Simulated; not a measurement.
A set of 12 reactions (redistribution), with CCSD(T)/CBS values in kJ/mol:

```tsv
reaction	ΔE
`[CH3][Zr]([NH2])([OH])[OH]` + `[CH3][Ga]([CH3])[F]` → `[CH3][Zr]([NH2])([OH])[F]` + `[CH3][Ga]([CH3])[OH]`	-15.0
`[O]=[W]([F])(=[S])[Cl]` + `N=C(N)[SiH3]` → `[NH2][W](=[O])([F])=[S]` + `N=C([SiH3])Cl`	45.9
`[F][GeH]([Cl])[O][SiH3]` + `C=CBCl` → `[F][GeH2][O][SiH3]` + `C=CB(Cl)Cl`	-4.4
`N[Si@H](F)N[Si@H](N)F` + `N[Si](F)([SiH3])Cl` → `N[Si@H](F)N[Si@@H](N)Cl` + `N[Si](F)(F)[SiH3]`	2.2
`C[O][SnH]([F])[O]C` + `F[Si](Cl)(Cl)[GeH3]` → `C[O][SnH]([Cl])[O]C` + `F[Si](F)(Cl)[GeH3]`	-83.2
`O[CH2][In]([F])[F]` + `F[SiH](F)S` → `[F][In]([F])[SH]` + `OC[SiH](F)F`	-29.3
`[Cl][SnH]([Cl])[Cl]` + `C#[C][AlH][GeH3]` → `C#[C][SnH]([Cl])[Cl]` + `[Cl][AlH][GeH3]`	-34.3
`[SiH3]N([SiH3])[Si]Br` + `[NH2][GaH2]` → `N[Si]Br` + `[SiH3][N]([SiH3])[GaH2]`	-9.6
`Cl[SiH2][O][GeH3]` + `B[SiH](C)CO` → `O[SiH](Cl)[O][GeH3]` + `B[SiH](C)C`	-233.2
`B[SiH2]C#N` + `CC1[SiH2]S1` → `BC1[SiH2]S1` + `C[SiH2]C#N`	-105.0
`[SiH3][CH2][GeH2][Cl]` + `BC#C` → `C#[C][GeH2][Cl]` + `BC[SiH3]`	19.6
`[F][GeH2][SiH2]Cl` + `BO[SiH](N)[SiH3]` → `BO[SiH2][GeH2][F]` + `N[SiH]([SiH3])Cl`	2.5
```

Computed with an electronic-structure code on PBE0-D4/def2-TZVP structures; ΔE is electronic, products minus reactants. CBS: MP2 limit from def2 TZ/QZ plus the TZ coupled-cluster correction, frozen cores. Functionals use def2-TZVPP. def2 core potentials past Kr. For Br, Ga, Ge, In, Sn, W, Zr outer-core shells are correlated without core-valence functions, which leaves a few kJ/mol of doubt a bond. Scalar relativity is left out up to krypton. One conformer a species, not always the lowest.

(1) Give the mean, mean absolute and largest difference (level minus CCSD(T)/CBS, kJ/mol) for: PBE-D4, r2SCAN-D4, PBE0-D4, ωB97M-V, B2PLYP, PBE, r2SCAN, HF/def2-TZVPP, MP2/def2-TZVPP, CCSD(T)/def2-TZVPP, MP2/def2-QZVPP, SCS-MP2/def2-QZVPP, MP2/CBS(def2), CCSD/CBS(def2). (An estimate is asked.)

The largest T1 diagnostic in the set is 0.022, for `[NH2][W](=[O])([F])=[S]` (customary mark 0.02).

CCSD(T)/CBS is a level of theory with its own doubt, and the functionals carry their triple-zeta basis error, so these figures describe this set and don't rank the functionals.

Results:

(1) The program gave:
```tsv
level	mean	mean absolute	largest
PBE-D4	4.4	5.9	16.2
r2SCAN-D4	1.5	3.4	9.3
PBE0-D4	2.3	2.9	8.2
ωB97M-V	0.0	1.8	-6.8
B2PLYP	0.6	2.1	7.7
PBE	3.9	5.6	16.4
r2SCAN	1.3	3.4	9.4
HF/def2-TZVPP	-2.3	9.4	-26.8
MP2/def2-TZVPP	-1.1	4.1	14.0
CCSD(T)/def2-TZVPP	-0.9	1.7	-5.5
MP2/def2-QZVPP	-0.5	3.9	14.7
SCS-MP2/def2-QZVPP	-0.4	2.4	9.4
MP2/CBS(def2)	-0.1	3.9	14.4
CCSD/CBS(def2)	-0.6	1.6	-3.8
```

Wall-clock times of runs on species here (5 to 14 atoms): PBE-D4/def2-TZVPP single point (48 runs), 0.4 to 12 s each on 2 to 4 threads, plus one NVIDIA H100 GPU for 6 of the runs; B97M-V/def2-TZVPP single point (38 runs), 1 to 18 s each on 2 to 4 threads, plus one NVIDIA H100 GPU for 2 of the runs; PBE0-D4/def2-TZVP relaxation (48 runs), 2.3 s to 5.7 min each on 2 to 4 threads, plus one NVIDIA H100 GPU for 7 of the runs; PBE0-D4/def2-TZVP vibrational analysis (37 runs), 11 s to 7.6 min each on 2 to 4 threads, plus one NVIDIA H100 GPU for 3 of the runs. They ran on various AMD EPYC, Arm Neoverse and Intel Xeon processors (where recorded). Some hosts and some GPUs were shared, and the program was a development build.
